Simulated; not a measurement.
Reactions of `C[SiH](F)[SiH2]S`.

Computed with an electronic-structure code on PBE0-D4/def2-TZVP structures; ΔE is electronic, products minus reactants. CCSD(T)/CBS is the MP2 limit (def2-TZVPP, def2-QZVPP) plus CCSD(T) − MP2 in def2-TZVPP, frozen cores. This one scheme is used for every species. Each species was taken in one conformer, which may not be the lowest.

(1) Order these by ΔE at CCSD(T)/CBS, lowest first. (Best estimate.)
A. `C[SiH](F)[SiH2]S` + `O[SiH2]N[SiH2]Cl` → `CN([SiH2]O)[SiH2]Cl` + `F[SiH2][SiH2]S`
B. `C[SiH](F)[SiH2]S` + `N[SiH2]CF` → `FC[SiH2]S` + `C[SiH](F)[SiH2]N`
C. `C[SiH](F)[SiH2]S` + `CO[SiH2]N` → `C[SiH](F)[SiH2]N` + `CO[SiH2]S`
D. `C[SiH](F)[SiH2]S` + `OCS` → `OCS[SiH2]S` + `C[SiH2]F`
E. `C[SiH](F)[SiH2]S` + CH₃SH → `CS[SiH2]S` + `C[SiH2]F`
F. `C[SiH](F)[SiH2]S` + ethanol → `CCO[SiH](C)F` + `[SiH3]S`
G. `C[SiH](F)[SiH2]S` + H₂ → `C[SiH2][SiH2]S` + H–F

Largest T1 diagnostic: 0.012, for `F[SiH2][SiH2]S`.

Results:

(1) F (-126.6 kJ/mol), D (-86.0 kJ/mol), E (-76.8 kJ/mol), B (+7.8 kJ/mol), C (+23.1 kJ/mol), A (+96.6 kJ/mol), G (+105.4 kJ/mol).

Wall times of runs on species here: PBE0-D4/def2-TZVP vibrational analysis (14 runs), 0.15 s to 3.1 min each. They ran on 2 to 4 threads of various AMD EPYC, Arm Neoverse and Intel Xeon processors (where recorded), plus one NVIDIA H100 GPU for one of the runs. Some shared hosts and GPUs; development build.
